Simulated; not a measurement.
Consider the substitution at a C–Si bond: `[F][AlH][CH2][SiH2]S` + H₂S → `[F][AlH][CH2]S` + `[SiH3]S`.

Calculated with an electronic-structure code (gas phase, PBE0-D4/def2-TZVP geometries, no zero-point term in ΔE). CBS: MP2 limit from def2 TZ/QZ plus the TZ coupled-cluster correction, frozen cores. This one scheme is used for every species. DFT in def2-TZVPP. B3LYP here is the variant with VWN-RPA as its local correlation; programs differ in this. Each species was taken in one conformer, which may not be the lowest. Close contacts that the SMILES don't draw, and that count in the energies: S···Al 2.56 Å in `[F][AlH][CH2][SiH2]S`.

```csv
level,ΔE (kJ/mol)
r2SCAN-D4,120.8
B3LYP-D4,107.5
PBE0,112.7
B3LYP,96.8
HF/def2-TZVPP,86.8
CCSD/def2-TZVPP,109.7
HF/def2-QZVPP,86.0
MP2/def2-QZVPP,116.5
```

What does CCSD(T)/CBS give? (An estimate is asked.)

The program gave: +113.5 kJ/mol. The listed levels differ from it by 7.3, -6.0, -0.8, -16.7, -26.7, -3.8, -27.5, 3.0 kJ/mol.

Largest T1 diagnostic among the species: 0.012.

The D4 term adds +10.7 kJ/mol with B3LYP and +5.9 kJ/mol with PBE0; it sums over pairs of atoms, weighted by their polarisabilities, and B3LYP, whose exchange is more repulsive, gets the larger term. In def2-TZVPP, CCSD(T) changes the Hartree–Fock value by +26.7 kJ/mol (the triples alone add +3.8 kJ/mol) and MP2 changes it by +30.0 kJ/mol.

CCSD(T)/CBS has its own doubt, a few kJ/mol and more with outer-core shells, so smaller differences from it don't rank the levels.

Wall-clock times of runs on species here (3 to 11 atoms): PBE0-D4/def2-TZVPP single point (4 runs), 0.25 to 3.7 s each; B3LYP-D4/def2-TZVPP single point (4 runs), 0.25 to 6 s each; MP2/def2-QZVPP single point (3 runs), 5.5 to 22 s each; CCSD(T)/def2-TZVPP single point (4 runs), 0.3 to 96 s each. They ran on 2 to 4 threads of Arm Neoverse V1 or Intel Xeon Platinum 8488C (where recorded). Some hosts were shared, and the program was a development build.
